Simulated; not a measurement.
Program: an electronic-structure code. Geometries: PBE0-D4/def2-TZVP. ΔE: electronic, gas phase. CCSD(T)/CBS is the MP2 limit (def2-TZVPP, def2-QZVPP) plus CCSD(T) − MP2 in def2-TZVPP, frozen cores. DFT in def2-TZVPP. HSE06 is defined as in plane-wave codes. Scalar relativity is left out up to krypton. One conformer a species, not always the lowest.

Reaction (isomerisation): `FC[SiH2][ZnH]` → `F[CH]([SiH3])[ZnH]`

```tsv
level	ΔE (kJ/mol)
B97M-V	47.8
CAM-B3LYP-D4	43.2
PBE0	52.2
r2SCAN0	48.6
HSE06	52.1
LC-ωPBE	45.8
CCSD/def2-TZVPP	44.8
HF/def2-QZVPP	51.7
```

What does CCSD(T)/CBS give? (Best estimate.)

The program gave: +43.1 kJ/mol. The listed levels differ from it by 4.7, 0.1, 9.1, 5.5, 9.0, 2.7, 1.7, 8.6 kJ/mol.

Largest T1 diagnostic among the species: 0.015.

From r2SCAN to r2SCAN0 (25 % exact exchange), in def2-TZVPP and without D4, ΔE moves by +4.2 kJ/mol. In def2-TZVPP, CCSD(T) changes the Hartree–Fock value by −9.8 kJ/mol (the triples alone add −1.8 kJ/mol) and MP2 changes it by −14.4 kJ/mol. Leaving LDA and LC-ωPBE aside and taking each functional with its dispersion term where it has one, the values, not all of them listed here, spread over 10.0 kJ/mol, from BLYP-D4 to PBE0-D4. LDA lies −4.4 kJ/mol from PBE without D4.

CCSD(T)/CBS has its own doubt, a few kJ/mol, so smaller differences from it don't rank the levels.

Wall-clock times of runs on species here (9 atoms): BLYP-D4/def2-TZVPP single point (2 runs), 1.8 to 2.6 s each; LC-wPBE/def2-TZVPP single point (2 runs), 2.1 to 4.5 s each; B97M-V/def2-TZVPP single point (2 runs), 7 to 12 s each; PBE0-D4/def2-TZVP vibrational analysis (2 runs), 88 s to 2.2 min each. They ran on 4 threads of Arm Neoverse V2 (where recorded). Some hosts were shared, so the times are rough. The program was a development build.
